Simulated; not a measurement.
Be2+, 2 electrons, occupied as [He].

All-electron calculation, scalar-relativistic Kohn-Sham, PBE, spin-polarised, spherical densities, finite nucleus; Fermi nuclear charge, rms radius 2.519 fm. Program: a radial shooting solver on a logarithmic mesh with Libxc functionals.

Energy parts (Ry):
part                     energy
total                 -27.24464
kinetic                27.16754
electron-nucleus      -58.92315
Hartree                 9.06103
exchange-correlation   -4.55006

Orbitals (lengths in bohr, moments of r in powers of bohr):
| orbital | occ. | eigenvalue (Ry) | <r^2> | <r^4> | <1/r> | <r> |
|---|---|---|---|---|---|---|
| 1s | 2 | -9.72260 | 0.2370 | 0.1498 | 3.683 | 0.4174 |

The highest occupied level is 1s at -132.28 eV. Summed over all electrons, <r^2> = 0.4740 bohr^2, which gives a Langevin (diamagnetic) susceptibility term of -0.375 x 10^-6 cm^3/mol. The density falls to 0.001 e/bohr^3 at r = 1.47 bohr. The electron density at the nucleus is 34.98 e/bohr^3 (large components only).

Timing: the run behind this took 0.06 s of wall time on one thread (processor not recorded).
